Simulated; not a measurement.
`CB(Cl)O[SiH3]` + HCl → `CB(Cl)Cl` + silanol at 600 K and 1 bar (ligand exchange at a B–O bond).

Program: an electronic-structure code. Geometries: PBE0-D4/def2-TZVP. ΔE: electronic, gas phase. CCSD(T)/CBS adds triple-zeta CCSD(T) − MP2 to the extrapolated MP2 energy (def2 sets, frozen cores). This one scheme is used for every species. One conformer a species, not always the lowest.

```tsv
species	CCSD(T)/CBS energy (Eh)	H − E (kJ/mol)	S (J/(mol·K))
`CB(Cl)O[SiH3]`	-890.63314	255.2	462.5
HCl	-460.38127	35.4	207.2
`CB(Cl)Cl`	-984.30310	157.1	383.0
`O[SiH3]`	-366.69042	135.7	307.9
```

H − E and S are ideal-gas, rigid-rotor, harmonic terms from PBE0-D4/def2-TZVP, for one conformer and one mirror image of each species. 1 Eh = 2625.50 kJ/mol, R = 8.31446 J/(mol·K).

By hand: ΔE, ΔH, ΔS and ΔG.

ΔE = (-984.30310) + (-366.69042) − (-890.63314) − (-460.38127) = 0.02089 Eh = 54.8 kJ/mol. Δ(H − E) = 157.1 + 135.7 − 255.2 − 35.4 = 2.2, so ΔH = 57.0 kJ/mol. ΔS = 383.0 + 307.9 − 462.5 − 207.2 = 21.2 J/(mol·K). ΔG = 57.0 − 600 × (21.2)/1000 = 44.3 kJ/mol.

By hand: the equilibrium constant, and the temperature at which ΔG would vanish if ΔH and ΔS stayed fixed.

log₁₀ K = −ΔG/(RT ln 10) = -3.9. ΔG = 0 at ΔH/ΔS = 2689 K, far beyond where these terms or the molecules hold.

ΔH outweighs TΔS. A doubt of 5 kJ/mol in ΔE shifts log₁₀ K by 0.4 here. Other conformers and mirror images would add mixing entropy, several J/(mol·K) or more a flexible species. Modes under 60 cm⁻¹, often nearly free rotors, make the harmonic entropy too high. These are equilibria of isolated gas molecules and say nothing of rates. Largest T1 diagnostic: 0.012 (customary marks: 0.02 for closed shells, 0.045 for open ones).

Wall-clock times of runs on species here (2 to 11 atoms): PBE0-D4/def2-TZVP relaxation (4 runs), 0.65 to 55 s each; PBE0-D4/def2-TZVP vibrational analysis (4 runs), 1.5 s to 2.5 min each. They ran on 2 to 4 threads of Arm Neoverse V1 (where recorded). Some hosts were shared with other jobs. The program was a development build.
